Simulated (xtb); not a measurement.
The aim was a calculation of C₂H₇Si (SMILES C[SiH]C), doublet, at a GFN2-xTB geometry with GFN2-xTB (xtb).

The xtb input:
```
$ xtb mol.xyz --gfn 2 --chrg 0 --uhf 1 --json

# file mol.xyz
9

C    -1.56185121    0.49454230    0.03245206
Si   -0.00034788   -0.58210181    0.13677635
C     1.56896069    0.45505303   -0.12764603
H    -1.64262882    0.96231092   -0.94808898
H    -2.45903288   -0.09646820    0.18941523
H    -1.55484237    1.28825268    0.77435229
H    -0.06227941   -1.71333633   -0.79530449
H     1.56105374    0.92190253   -1.11191340
H     2.46231945   -0.15854174   -0.06224444
H     1.65762369    1.24773351    0.61007872
```

Output, abridged:

```
   ID    Z sym.   atoms
    1    6 C      1, 3
    2   14 Si     2
    3    1 H      4-9

           -------------------------------------------------
          |                Calculation Setup                |
           -------------------------------------------------

           -------------------------------------------------
          |                 G F N 2 - x T B                 |
           -------------------------------------------------

          ...................................................
          :                      SETUP                      :
          :.................................................:
          :  # basis functions                  24          :
          :  # atomic orbitals                  23          :
          :  # shells                           13          :
          :  # electrons                        18          :
          :  max. iterations                   250          :
          :  Hamiltonian                  GFN2-xTB          :
          :  restarted?                      false          :
          :  GBSA solvation                  false          :
          :  PC potential                    false          :
          :  electronic temp.          300.0000000     K    :
          :  accuracy                    1.0000000          :
          :  -> integral cutoff          0.2500000E+02      :
          :  -> integral neglect         0.1000000E-07      :
          :  -> SCF convergence          0.1000000E-05 Eh   :
          :  -> wf. convergence          0.1000000E-03 e    :
          :  Broyden damping             0.4000000          :
          :  net charge                          0          :
          :  unpaired electrons                  1          :
          ...................................................

 iter      E             dE          RMSdq      gap      omega  full diag
   1     -8.8919529 -0.889195E+01  0.890E+00    1.91       0.0  T
   2     -8.2786270  0.613326E+00  0.114E+01    1.06       1.0  T
   3     -8.9145534 -0.635926E+00  0.730E+00    2.02       1.0  T
   4     -8.9968865 -0.823331E-01  0.576E+00    1.28       1.0  T
   5     -8.9966688  0.217696E-03  0.539E+00    1.28       1.0  T
   6     -9.0472511 -0.505822E-01  0.381E+00    0.66       1.0  T
   7     -9.0470768  0.174254E-03  0.385E+00    0.66       1.0  T
   8     -9.0522711 -0.519423E-02  0.201E+00    0.64       1.0  T
   9     -9.0549577 -0.268668E-02  0.612E-01    0.57       1.0  T
[...]
         :: total energy              -8.935932725953 Eh    ::
[...]
     2  14 Si       2.667     0.413   178.915    29.375
     3   6 C        2.724    -0.289    35.988     9.821
     4   1 H        0.925     0.013     2.846     2.638
     5   1 H        0.925     0.020     2.728     2.583
     6   1 H        0.925     0.027     2.634     2.538
     7   1 H        0.917    -0.037     3.799     3.048
     8   1 H        0.925     0.026     2.637     2.540
     9   1 H        0.925     0.010     2.890     2.658

 Mol. C6AA /au·bohr⁶  :       1165.464082
 Mol. C8AA /au·bohr⁸  :      41995.013472
 Mol. α(0) /au        :         62.304278

Wiberg/Mayer (AO) data.
largest (>0.10) Wiberg bond orders for each atom

 ---------------------------------------------------------------------------
     #   Z sym  total        # sym  WBO       # sym  WBO       # sym  WBO
 ---------------------------------------------------------------------------
     1   6 C    3.980 --     4 H    0.999     6 H    0.993     5 H    0.989
                             2 Si   0.874
     2  14 Si   3.581 --     3 C    1.696     7 H    0.893     1 C    0.874
     3   6 C    3.692 --     2 Si   1.696     9 H    0.954     8 H    0.931
     4   1 H    1.000 --     1 C    0.999
     5   1 H    1.000 --     1 C    0.989
     6   1 H    0.999 --     1 C    0.993
     7   1 H    0.999 --     2 Si   0.893
     8   1 H    0.999 --     3 C    0.931
     9   1 H    1.000 --     3 C    0.954
 ---------------------------------------------------------------------------

Topologies differ in total number of bonds
Writing topology from bond orders to xtbtopo.mol

molecular dipole:
                 x           y           z       tot (Debye)
 q only:       -0.402      -0.626       0.188
   full:       -1.130      -0.986       0.391       3.939
molecular quadrupole (traceless):
                xx          xy          yy          xz          yz          zz
 q only:       -2.976      -0.557       1.393      -0.021      -0.441       1.583
  q+dip:       -2.825      -0.394       1.230      -1.376      -1.262       1.594
   full:       -4.003      -2.535       0.703      -0.864      -2.763       3.300

           -------------------------------------------------
          | TOTAL ENERGY               -8.935932725953 Eh   |
          | GRADIENT NORM               0.110220684576 Eh/α |
          | HOMO-LUMO GAP               0.602836606325 eV   |
           -------------------------------------------------

normal termination of xtb
```

Question: What went wrong, and how is it mended?

Answer: The first line of the XYZ file counts one atom too few. The run ends without an error, but with the wrong result: -8.93593 Eh against -9.50153 Eh for the correct input (354.9 kcal/mol). Signs: gap 0.60 eV in place of 3.54 eV; gradient norm 0.110 Eh/bohr in place of 0.000 Eh/bohr. Mend: give the true count.
```diff
 # file mol.xyz
-9
+10
```
